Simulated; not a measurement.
Results of a calculation; reference values are marked as such.
All-electron atom: Hs XVII in [Rn] 5f6. Level of theory: Dirac Kohn-Sham, exchange-only PBE, spin-unpolarised, spherical densities, point nucleus; open shells are shared between the two j in proportion to 2j + 1 (a radial shooting solver on a logarithmic mesh with Libxc functionals).

Unscreened Slater integrals over Kohn-Sham orbitals (cm^-1). Large and small components are both included.

| integral | value |
|---|---|
| F0(6p3/2,6p3/2) | 178830 |
| F2(6p3/2,6p3/2) | 98429 |
| F0(6p3/2,5f7/2) | 207200 |
| F2(6p3/2,5f7/2) | 85974 |
| G2(6p3/2,5f7/2) | 34941 |
| G4(6p3/2,5f7/2) | 29942 |
| F0(6p3/2,6p1/2) | 189480 |
| G2(6p3/2,6p1/2) | 91497 |
| F0(6p3/2,5f5/2) | 207960 |
| F2(6p3/2,5f5/2) | 85078 |
| G2(6p3/2,5f5/2) | 33379 |
| G4(6p3/2,5f5/2) | 28845 |
| F0(5f7/2,5f7/2) | 279190 |
| F2(5f7/2,5f7/2) | 144610 |
| F4(5f7/2,5f7/2) | 97669 |
| F6(5f7/2,5f7/2) | 73145 |
| F0(5f7/2,6p1/2) | 228670 |
| G4(5f7/2,6p1/2) | 46923 |
| F0(5f7/2,5f5/2) | 281430 |
| F2(5f7/2,5f5/2) | 145620 |
| F4(5f7/2,5f5/2) | 98325 |
| G2(5f7/2,5f5/2) | 145180 |
| G4(5f7/2,5f5/2) | 98072 |
| G6(5f7/2,5f5/2) | 73446 |
| F0(6p1/2,6p1/2) | 203930 |
| F0(6p1/2,5f5/2) | 229700 |
| G2(6p1/2,5f5/2) | 56968 |
| F0(5f5/2,5f5/2) | 283740 |
| F2(5f5/2,5f5/2) | 146760 |
| F4(5f5/2,5f5/2) | 99097 |

Timing: the calculation behind this took 0.27 s on one thread (processor not recorded).
